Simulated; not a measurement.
Ideal-gas functions of `O[CH2][AlH][Cl]` at 400 K and 1 bar, from a frequency run at PBE0-D4/def2-TZVP.

Molar mass 94.48 g/mol, point group C1 (symmetry number 1), electronic degeneracy 1, moments of inertia 68.574, 190.792, 255.991 u Å². Harmonic wavenumbers (cm⁻¹, unscaled): 44, 100, 229, 337, 383, 493, 556, 656, 692, 1070, 1186, 1237, 1364, 1466, 1961, 2968, 3022, 3838.

Use S(trans) = R[1.5 ln M + 2.5 ln T − 1.1517]; rotational temperatures θ = 24.2544 K / I; S(rot) = R[ln(√π/σ · √(T³/θAθBθC)) + 1.5]; for each mode x = 1.438777 ν̃/T, S = R[x/(eˣ − 1) − ln(1 − e⁻ˣ)] and H = RT x/(eˣ − 1); 1 cm⁻¹ = 0.0119627 kJ/mol; R = 8.31446 J/(mol·K).

Problem. By hand: the entropy, in J/(mol·K).

Solution. Translation 171.7. Rotation: θ = 0.3537, 0.1271, 0.0947 K, giving 114.6. Vibration, mode by mode: 23.65, 16.86, 10.16, 7.21, 6.28, 4.56, 3.81, 2.87, 2.59, 0.88, 0.62, 0.54, 0.37, 0.27, 0.06, 0.00, 0.00, 0.00, in all 80.7. Electronic 0.0. Sum 367.0 J/(mol·K).

Problem. By hand: H − E and G − E in kJ/mol, counted from the electronic energy.

Solution. Zero-point energy ½ × 21602 × 0.0119627 = 129.2; thermal vibration 15.9; translation, rotation and pV give 4 RT = 13.3. H − E = 158.4 kJ/mol, and G − E = 158.4 − 400 × 367.0/1000 = 11.6 kJ/mol.

Vibration gives 22 % of the entropy, 40.5 J/(mol·K) of it from the modes under 150 cm⁻¹: soft modes count most, and the harmonic formula is weakest for them. The sum counts one conformer and one mirror image; others add a mixing term.

Wall-clock times of runs on this molecule (8 atoms): PBE0-D4/def2-TZVP relaxation, 46 s; PBE0-D4/def2-TZVP vibrational analysis, 94 s. They ran on 2 threads of Intel Xeon at 2.6 GHz. The hosts were shared, so the times are rough. The program was a development build.
